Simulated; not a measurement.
CH9GeNSi, SMILES `[CH3][GeH2][SiH2]N`, relaxed with RKS PBE0-D4/def2-TZVP in the Gaussian-basis code of the program from a PBE-D4/def2-SVP geometry. The force threshold is 0.005 eV/Å; the program also tests the step.

The species carries charge 0 and has multiplicity 1.

Start:

```xyz
13

C    -1.888    0.257   -0.718
Ge    0.003    0.755   -1.036
Si    1.444   -0.670    0.261
N     1.112   -0.635    1.989
H    -2.106    0.269    0.369
H    -2.088   -0.761   -1.106
H    -2.570    0.969   -1.222
H     0.191    2.238   -0.590
H     0.290    0.699   -2.568
H     1.257   -2.095   -0.196
H     2.883   -0.270    0.064
H     1.261    0.262    2.463
H     0.211   -1.018    2.290
```

Task: By how much does the energy fall, and how many steps does the optimiser take? (Best estimate.)

Result: the program gave: 5.00 kJ/mol, in 8 steps, 1 of them rejected.

Task: Which bonds change most? (Best estimate.)

Result: the program gave: Si3–N4 from 1.760 to 1.728 Å; Si3–H10 from 1.508 to 1.489 Å; N4–H12 from 1.025 to 1.008 Å; Si3–H11 from 1.506 to 1.489 Å.

Task: Give the relaxed structure. (An estimate is asked.)

Result: the program gave:
```xyz
13

C    -1.906    0.277   -0.745
Ge   -0.021    0.755   -1.018
Si    1.420   -0.648    0.276
N     1.134   -0.632    1.980
H    -2.164    0.352    0.313
H    -2.088   -0.746   -1.076
H    -2.556    0.947   -1.309
H     0.173    2.234   -0.609
H     0.309    0.661   -2.525
H     1.235   -2.055   -0.176
H     2.832   -0.239    0.041
H     1.299    0.215    2.501
H     0.333   -1.121    2.346
```

Wall times of runs on this molecule (13 atoms): PBE0-D4/def2-SVP single point, 1.6 s; PBE0-D4/def2-TZVP relaxation, 37 s; PBE0-D4/def2-TZVP vibrational analysis, 3.4 min. They ran on 4 threads of Intel Xeon Platinum 8259CL. The hosts were shared, and the program was a development build.
